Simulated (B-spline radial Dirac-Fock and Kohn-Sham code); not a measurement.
# Binding energies of Bk⁵⁰⁺

System: Bk⁵⁰⁺ in the configuration [Kr] 4d10 4f1; nuclear rms radius 5.8153 fm (A = 247).

Input file task.json (cfg lists n, l and occupation; rrms is the nuclear radius in fm):

```json
{"items": [{
  "Z": 97,
  "q": 50,
  "cfg": [[1, 0, 2], [2, 0, 2], [2, 1, 6], [3, 0, 2], [3, 1, 6], [3, 2, 10], [4, 0, 2], [4, 1, 6], [4, 2, 10], [4, 3, 1]],
  "A": 247,
  "rrms": 5.8153,
  "do": ["binding"]
}]}
```

Run with: `python xray_run.py task.json out`

Method: relaxed Dirac-Fock hole states (ΔSCF) with Breit and QED corrections and a finite nucleus. Computed with a radial finite-basis atomic code. Electron correlation is not included. Energies are counted from the vacuum level.

All terms are in eV, carry their sign (relaxation lowers the binding energy) and add up to the binding energy; ⟨r⟩ is the mean radius of the orbital in the initial state.

| subshell | −ε (Koopmans) | relaxation | Gaunt | retardation | QED | binding energy | ⟨r⟩ (bohr) |
| --- | --- | --- | --- | --- | --- | --- | --- |
| K (1s) | 134969.3 | -78.25 | -642.14 | 62.63 | -309.96 | 134001.6 | 0.013 |
| L1 (2s) | 27879.0 | -34.83 | -82.18 | 6.69 | -53.16 | ? | 0.052 |
| L2 (2p1/2) | 26990.3 | -40.94 | -136.79 | 12.65 | -5.64 | 26819.6 | 0.042 |
| L3 (2p3/2) | 21989.2 | -33.92 | -84.97 | 20.74 | -7.30 | 21883.7 | 0.053 |
| M1 (3s) | 8999.0 | -11.16 | -17.85 | 1.53 | -12.69 | 8958.8 | 0.135 |
| M2 (3p1/2) | 8598.5 | -12.48 | -28.77 | 2.18 | -1.76 | 8557.7 | 0.126 |
| M3 (3p3/2) | 7399.7 | -10.00 | -17.77 | 4.46 | -2.09 | 7374.4 | 0.145 |
| M4 (3d3/2) | 6785.5 | -12.68 | -12.95 | 1.22 | 0.80 | 6761.8 | 0.125 |
| M5 (3d5/2) | 6551.4 | -11.80 | -9.37 | 1.34 | 0.23 | 6531.8 | 0.130 |
| N1 (4s) | 3926.7 | -2.04 | -5.59 | 0.57 | -3.93 | 3915.7 | 0.278 |
| N2 (4p1/2) | 3742.1 | -2.22 | -8.71 | 0.73 | -0.52 | 3731.4 | 0.274 |
| N3 (4p3/2) | 3367.2 | -1.71 | -5.31 | 1.45 | -0.66 | 3361.0 | 0.303 |
| N4 (4d3/2) | 3078.8 | -1.97 | -3.72 | 0.45 | 0.22 | 3073.8 | 0.292 |
| N5 (4d5/2) | 3006.4 | -1.77 | -2.65 | 0.50 | 0.05 | 3002.6 | 0.300 |
| N6,7 (4f) | 2675.7 | -2.22 | -0.75 | 0.17 | 0.19 | 2673.1 | 0.275 |

Task: Which binding energy belongs in the row of L1 (2s)?

Result: 27715.5 eV, the sum of the terms in that row (to rounding).

For the deepest level, K (1s), the Breit terms make up -0.432 % of the binding energy, QED -0.231 % and orbital relaxation -0.058 %.

Spin-orbit splittings: 2p 4935.8 eV, 3p 1183.3 eV, 3d 230.1 eV, 4p 370.3 eV, 4d 71.25 eV.

Going to the tabulated ground configuration of the next ion removes an electron from N6,7 (4f), computed at 2673.1 eV. NIST lists 2670 ± 140 eV as the ionisation energy of this species (theoretical), -3.14 eV from the computed value, within the stated uncertainty.
